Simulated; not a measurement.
All-electron atom: Cm V in [Rn] 5f6 (the NIST ground configuration).

Calculated with a radial shooting solver on a logarithmic mesh with Libxc functionals: scalar-relativistic Kohn-Sham, PBE, spin-polarised, spherical densities, finite nucleus; open shells are filled with parallel spins first (spin-orbit coupling, left out, can overturn this in heavy ions); Fermi nuclear charge, rms radius 5.8153 fm.

Energy parts (hartree):
total: -31196.6153
kinetic: 37330.3117
electron-nucleus: -79409.4716
Hartree: 11391.1192
exchange-correlation: -508.5746

Orbitals (lengths in bohr, moments of r in powers of bohr; <r^-3> diverges for s and p1/2; r(90%) holds 90 % of the orbital's charge):
orbital  occ.  eigenvalue (hartree)  r(90%)       <r^4>  <r^-3>
1s down     1             -4731.222  0.0238   1.558e-07       -
1s up       1             -4731.222  0.0238   1.558e-07       -
2s up       1             -900.7509  0.0841  0.00002087       -
2s down     1             -900.7502  0.0841  0.00002087       -
2p up       3             -737.4440  0.0830  0.00001985   57040
2p down     3             -737.4433  0.0830  0.00001985   57040
3s up       1             -231.8017   0.204   0.0007340       -
3s down     1             -231.7733   0.204   0.0007339       -
3p up       3             -186.9080   0.215   0.0009044   14070
3p down     3             -186.8781   0.215   0.0009043   14070
3d up       5             -150.3673   0.203   0.0007025    1502
3d down     5             -150.3439   0.203   0.0007023    1502
4s up       1             -61.74884   0.427     0.01450       -
4s down     1             -61.73085   0.427     0.01450       -
4p up       3             -47.09990   0.467     0.02056    3785
4p down     3             -47.08508   0.467     0.02055    3784
4d up       5             -33.20416   0.495     0.02550   371.5
4d down     5             -33.18763   0.495     0.02546   371.4
4f up       7             -18.80640   0.505     0.02740   84.56
4f down     7             -18.77951   0.504     0.02730   84.55
5s up       1             -15.26669   0.865      0.2475       -
5s down     1             -15.17707   0.863      0.2449       -
5p up       3             -10.64714   0.983      0.4111   938.2
5p down     3             -10.53044   0.980      0.4066   947.6
5d up       5              -6.00093    1.16      0.7990   76.76
5d down     5              -5.86105    1.16      0.7943   77.66
6s up       1              -3.53352    1.86       5.268       -
6s down     1              -3.40543    1.88       5.503       -
6p up       3              -2.36308    2.27       11.55   168.9
6p down     3              -2.26916    2.31       12.36   160.0
5f up       6              -1.75239    1.77       4.352   9.384
5f down     0              -1.61220    1.83       4.935   9.208

The highest occupied level is 5f up at -47.685 eV. The electron density at the nucleus is 9.65e+06 e/bohr^3 (large components only). Spin moment in Bohr magnetons: 6. The density falls to 0.001 e/bohr^3 at r = 3.28 bohr.

Cost: the run behind this took 0.43 s on one thread (processor not recorded).
